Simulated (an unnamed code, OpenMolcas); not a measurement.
How basis sets differ on C5H9NO (N-methylpyrrolidone (NMP))

The species is C5H9NO (16 atoms), meant as a singlet with charge 0. As SMILES, `CN1CCCC1=O`. Geometry: relaxed at PBE0-D4/def2-TZVP. This is one conformer, not always the lowest.

Quantity: the HOMO–LUMO gap, in eV. The values are calculated.

```
                          level          kind     program  value (eV)  CPU time
              HF/ANO-R0 (sfX2C)  Hartree–Fock  OpenMolcas       14.28         –
           HF/ANO-RCC-MB (DKH2)  Hartree–Fock  OpenMolcas       15.92         –
                      HF/STO-3G  Hartree–Fock  OpenMolcas       16.60         –
                       HF/3-21G  Hartree–Fock  OpenMolcas       15.36         –
HF/6-31G* (spherical functions)  Hartree–Fock     unnamed       15.45     8.4 s
```

The values span 14.28 to 16.60 eV. A Hartree–Fock LUMO above zero doesn't converge with the basis: it sinks as sets grow more diffuse. Orbital gaps aren't excitation energies. CPU times are rough (shared hosts).

Wall time of the runs with 16 atoms in the input: unnamed code, 8.7 s. They ran on one thread of various Arm Neoverse and Intel Xeon processors. The machines were shared, so the times are rough. The unnamed code was a development build.
